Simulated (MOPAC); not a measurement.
MOPAC input (PM6):

```
PM6 FORCE THERMO(298,298) PRECISE LET CHARGE=-1 GEO-OK AUX(PRECISION=9) THREADS=1
F3Si

Si   -0.00869403 1    0.01315955 1   -0.04277128 1
F    -0.34878228 1    1.45350165 1    0.46967093 1
F     1.45993142 1   -0.34622205 1   -0.45129006 1
F    -1.13701319 1   -1.06812343 1   -0.14571820 1
```

Output:

```
 *******************************************************************************
 **                                                                           **
 **                              MOPAC v23.2.5                                **
 **                                                                           **
 *******************************************************************************
 ** MOPAC's Digital Object Identifier: https://doi.org/10.5281/zenodo.6511958 **
 **                                                                           **
 ** Please cite the open-source release paper for use of this MOPAC version:  **
 ** J. E. Moussa and J. J. P. Stewart (2026)                                  **
 ** MOPAC: An open-source semiempirical molecular orbital program             **
 ** J. Open Source Softw., 11(119), 8025, https://doi.org/10.21105/joss.08025 **
 *******************************************************************************

                              PM6 CALCULATION RESULTS

 *******************************************************************************
 *  PM6        - The PM6 Hamiltonian to be used
 *  GEO-OK     - OVERRIDE INTERATOMIC DISTANCE AND OTHER SAFETY CHECKS
 *
 *
 *
 *                 CHARGE ON SYSTEM = -1
 *
 *
 *
 *  LET        - OVERRIDE SOME SAFETY CHECKS
 *  PRECISE    - TIGHTER CRITERIA TO BE USED
 *  FORCE      - FORCE CALCULATION SPECIFIED
 *  AUX        - OUTPUT AUXILIARY INFORMATION
 *  THERMO     - THERMODYNAMIC QUANTITIES TO BE CALCULATED
 *******************************************************************************
PM6 FORCE THERMO(298,298) PRECISE LET CHARGE=-1 GEO-OK AUX(PRECISION=9) THREADS=1
 F3Si

   ATOM   CHEMICAL          X               Y               Z
  NUMBER   SYMBOL      (ANGSTROMS)     (ANGSTROMS)     (ANGSTROMS)

     1      Si         -0.00869403  *   0.01315955  *  -0.04277128  *
     2       F         -0.34878228  *   1.45350165  *   0.46967093  *
     3       F          1.45993142  *  -0.34622205  *  -0.45129006  *
     4       F         -1.13701319  *  -1.06812343  *  -0.14571820  *

          CARTESIAN COORDINATES

    NO.       ATOM           X           Y           Z

     1        Si         -0.0087      0.0132     -0.0428
     2         F         -0.3488      1.4535      0.4697
     3         F          1.4599     -0.3462     -0.4513
     4         F         -1.1370     -1.0681     -0.1457

 General Reference for PM6:
 "Optimization of Parameters for Semiempirical Methods V: Modification of NDDO Approximations
 and Application to 70 Elements", J. J. P. Stewart, J. Mol. Mod., 13, 1173-1213 (2007)
 URL: https://link.springer.com/article/10.1007/s00894-007-0233-4

           Empirical Formula: Si F3  =     4 atoms

      MOLECULAR POINT GROUP   :   D3h

      RHF CALCULATION, NO. OF DOUBLY OCCUPIED LEVELS = 13

          HEAT OF FORMATION =    -299.374458 KCALS/MOLE

          CARTESIAN COORDINATE DERIVATIVES

   NUMBER  ATOM         X            Y            Z

     1      Si      0.005409    -0.002842     0.033354
     2       F     -0.006558     0.000070    -0.011117
     3       F     -0.000185     0.000171    -0.011117
     4       F      0.001335     0.002602    -0.011120

 DIPOLE           X         Y         Z       TOTAL
 POINT-CHG.     0.000    -0.000     0.001     0.001
 HYBRID        -0.000     0.000    -0.001     0.001
 SUM            0.000    -0.000     0.000     0.000

          GRADIENT NORM =   0.03965

          MOLECULAR WEIGHT =   85.08

          ROTATIONAL CONSTANTS IN CM(-1)

          A =    0.24116492   B =    0.24116370   C =    0.12058216

           PRINCIPAL MOMENTS OF INERTIA IN UNITS OF 10**(-40)*GRAM-CM**2

          A =      116.0731   B =      116.0737   C =      232.1467

          ORIENTATION OF MOLECULE IN FORCE CALCULATION

    NO.       ATOM         X         Y         Z

     1         Si       0.0000   -0.0000    0.0002
     2          F       1.5662   -0.0000    0.0002
     3          F      -0.7831    1.3563    0.0002
     4          F      -0.7831   -1.3563   -0.0008

    FIRST DERIVATIVES WILL BE USED IN THE CALCULATION OF SECOND DERIVATIVES

    FOR POINT-GROUP D3h  THERE ARE  12 UNIQUE SYMMETRY FUNCTIONS.


(To convert to Hartree/Bohr^2, multiply by (10^(-21) x N x a0^2)/(4.184 x 627.51) =  0.0642)

           FORCE MATRIX IN MILLIDYNES/ANGSTROM

                 Si  1       F  2       F  3       F  4
 ------------------------------------------------------
    Si    1   5.492500
     F    2   2.407968   2.602159
     F    3   2.408209   0.180084   2.602159
     F    4   2.408044   0.180059   0.180084   2.602159

          HEAT OF FORMATION =    -299.374458 KCALS/MOLE

          ZERO POINT ENERGY       3.505 KCAL/MOL

           NORMAL COORDINATE ANALYSIS (Total motion = 1 Angstrom)

   Root No.       1         2         3         4         5         6

                 1 E'      1 E'      1 A2"     1 A1'     2 E'      2 E'

                 186.7     186.7     244.2     503.8     665.1     665.1

           1   -0.0556   -0.1631   -0.0001   -0.0000    0.3393    0.0665
           2   -0.1635    0.0555   -0.0002   -0.0000   -0.0648    0.3480
           3   -0.0001   -0.0000    0.4035   -0.0000    0.0001    0.0001
           4   -0.0593   -0.1741    0.0000    0.3333   -0.3271   -0.0641
           5    0.3356   -0.1139    0.0001   -0.0000    0.0014   -0.0074
           6    0.0001   -0.0001   -0.1988    0.0001    0.0000   -0.0000
           7    0.2917    0.1327    0.0000   -0.1667   -0.1137    0.1250
           8    0.0281    0.2363    0.0001    0.2887    0.1857   -0.2264
           9    0.0001    0.0001   -0.1988    0.0001   -0.0000   -0.0000
          10   -0.1501    0.2825    0.0000   -0.1667   -0.0608   -0.1592
          11   -0.1221   -0.2044    0.0001   -0.2887   -0.0913   -0.2806
          12   -0.0000   -0.0000   -0.1988   -0.0001   -0.0001   -0.0002

           MASS-WEIGHTED COORDINATE ANALYSIS (NORMAL COORDINATES)

   Root No.       1         2         3         4         5         6

                 1 E'      1 E'      1 A2"     1 A1'     2 E'      2 E'

                 186.7     186.7     244.2     503.8     665.1     665.1

           1   -0.1331   -0.3711   -0.0002   -0.0000    0.7057    0.1281
           2   -0.3711    0.1331   -0.0003   -0.0000   -0.1281    0.7057
           3   -0.0002   -0.0000    0.8185    0.0000    0.0001    0.0003
           4   -0.1169   -0.3258    0.0001    0.5774   -0.5597   -0.1016
           5    0.6266   -0.2248    0.0001   -0.0000    0.0023   -0.0124
           6    0.0002   -0.0002   -0.3317    0.0001    0.0000   -0.0000
           7    0.5518    0.2405    0.0001   -0.2887   -0.1922    0.2099
           8    0.0603    0.4439    0.0001    0.5000    0.3137   -0.3798
           9    0.0001    0.0003   -0.3317    0.0001   -0.0000   -0.0000
          10   -0.2730    0.5365    0.0001   -0.2887   -0.1062   -0.2641
          11   -0.2357   -0.3810    0.0001   -0.5000   -0.1602   -0.4659
          12   -0.0001   -0.0000   -0.3317   -0.0003   -0.0001   -0.0004

          DESCRIPTION OF VIBRATIONS

 VIBRATION          2    1E'         ATOM PAIR     ENERGY CONTRIBUTION    RADIAL
 FREQUENCY           186.73         Si1 -- F 4         +49.4% (118.5%)      0.0%
 TRANSITION DIPOLE   0.2997         Si1 -- F 3         +30.5% ( 93.1%)      0.3%
 TRAVEL (Ang.)       0.2466         Si1 -- F 2         +20.1% ( 75.6%)      1.6%
 REDUCED MASS        5.9407
 EFFECTIVE MASS     21.1927
 FORCE CONSTANT      0.1220

 VIBRATION          3    1A2"        ATOM PAIR     ENERGY CONTRIBUTION    RADIAL
 FREQUENCY           244.17         Si1 -- F 2         +33.3% ( 78.0%)      0.0%
 TRANSITION DIPOLE   1.5657         Si1 -- F 4         +33.3% ( 78.0%)      0.0%
 TRAVEL (Ang.)       0.1441         Si1 -- F 3         +33.3% ( 78.0%)      0.0%
 REDUCED MASS       13.2937
 EFFECTIVE MASS     24.8901
 FORCE CONSTANT      0.4670

 VIBRATION          4    1A1'        ATOM PAIR     ENERGY CONTRIBUTION    RADIAL
 FREQUENCY           503.76         Si1 -- F 2         +33.3% ( 55.2%)    100.0%
 TRANSITION DIPOLE   0.0000         Si1 -- F 3         +33.3% ( 55.2%)    100.0%
 TRAVEL (Ang.)       0.1454         Si1 -- F 4         +33.3% ( 55.2%)    100.0%
 REDUCED MASS        6.3328
 EFFECTIVE MASS     18.9984
 FORCE CONSTANT      0.9469

 VIBRATION          6    2E'         ATOM PAIR     ENERGY CONTRIBUTION    RADIAL
 FREQUENCY           665.08         Si1 -- F 4         +45.6% ( 84.2%)     96.0%
 TRANSITION DIPOLE   4.7439         Si1 -- F 3         +35.9% ( 74.7%)     81.2%
 TRAVEL (Ang.)       0.1024         Si1 -- F 2         +18.5% ( 53.6%)      9.3%
 REDUCED MASS        9.6714
 EFFECTIVE MASS     23.4578
 FORCE CONSTANT      2.5205

      SYMMETRY NUMBER FOR POINT-GROUP D3h =  6

          SYSTEM IS A GROUND STATE

 F3Si

          MOLECULE IS NOT LINEAR

          THERE ARE  6 GENUINE VIBRATIONS IN THIS SYSTEM
          THIS THERMODYNAMICS CALCULATION IS LIMITED TO
          MOLECULES WHICH HAVE NO INTERNAL ROTATIONS

                    CALCULATED THERMODYNAMIC PROPERTIES
                                          *
   TEMP. (K)   PARTITION FUNCTION   H.O.F.    ENTHALPY  HEAT CAPACITY ENTROPY
                                   KCAL/MOL   CAL/MOLE    CAL/K/MOL  CAL/K/MOL

 298.00  VIB.     0.4872D+01                  1338.2786     8.5229     7.6374
         ROT.     0.1051D+05                   888.2803     2.9808    21.3834
         INT.     0.5122D+05                  2226.5589    11.5037    29.0208
         TRA.     0.7587D+27                  1480.4672     4.9680    39.2342
         TOT.                     -299.374    3707.0260    16.4717    68.2550

   *: NOTE: HEATS OF FORMATION ARE RELATIVE TO THE
            ELEMENTS IN THEIR STANDARD STATE AT 298K
              (=  Standard Enthalpy of Formation).

            Hvib:  Zero-point energy is not included.
                   frequencies of less than zero cm-1 are not included.
            Hrot = (3/2)RT
            Htra = (3/2)RT + pV = (5/2)RT

            Heat capacity is Cp, not Cv

          For more information, see: HTTP://OpenMOPAC.net/Manual/thermochemistry.html

           FORCE CONSTANT IN CARTESIAN COORDINATES (Millidynes/A)

    ATOM   CHEMICAL       X               Y               Z
   NUMBER   SYMBOL  FORCE CONSTANT  FORCE CONSTANT  FORCE CONSTANT

      1      Si        3.855311        3.855311        0.660898
      2       F        2.595547        0.174023        0.072541
      3       F        0.779393        1.990176        0.072541
      4       F        0.779414        1.990155        0.072542

 **********************
 *                    *
 * JOB ENDED NORMALLY *
 *                    *
 **********************

 == MOPAC DONE ==
```

The dipole moment of an ion depends on the origin.

The planar (D3h) shape is a failure of PM6: the real SiF3⁻ ion is pyramidal, like isoelectronic PF3. "SYSTEM IS A GROUND STATE" means only that this geometry is a local minimum in PM6, so the frequencies and entropy are those of the wrong shape.
